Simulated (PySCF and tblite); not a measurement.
The numbers below are computed, except where a source is named.
Stationary points of C₂H₄BNS₂ at GFN2-xTB, in Å:

Structure A

```
 1 N    -2.190   -0.162    0.734
 2 B    -0.837   -0.062    0.440
 3 S     0.332   -1.438    0.635
 4 C     1.710   -0.515    0.085
 5 C     1.538    0.757   -0.272
 6 S    -0.059    1.458   -0.177
 7 H    -2.620   -1.003    1.076
 8 H    -2.837    0.600    0.626
 9 H     2.651   -1.034    0.062
10 H     2.321    1.404   -0.622
```

Structure B

```
 1 N    -2.222   -0.333    0.493
 2 B    -0.837   -0.140    0.187
 3 S     0.316   -1.521    0.063
 4 C     1.706   -0.539   -0.311
 5 C     1.555    0.784   -0.392
 6 S    -0.024    1.461   -0.119
 7 H    -2.569    0.001    1.378
 8 H    -2.903   -0.135   -0.222
 9 H     2.636   -1.057   -0.461
10 H     2.343    1.480   -0.616
```

The path came from a restrained scan, a climbing-image band and a saddle search at GFN2-xTB; energies are B3LYP/pcSseg-1 + D3(BJ), IEF-PCM methanol//GFN2-xTB, thermal terms GFN2-xTB.

Which structure is a saddle point, and along which motion?

B: one imaginary mode (471i cm⁻¹ at GFN2-xTB, mostly on H7, H8), along the rotation about the B2–N1 bond (torsion S3–B2–N1–H from 0° to 180°, rising).

Give their symmetry and energies above the lowest.

A C2v, 0.0 kcal/mol; B Cs, 13.4 kcal/mol.

Timing: the calculation behind this (10 atoms in its input) took 30 s (wall time) on one thread of Intel Xeon Platinum 8488C, with a peak memory of 0.7 GiB. The host was shared with other jobs.
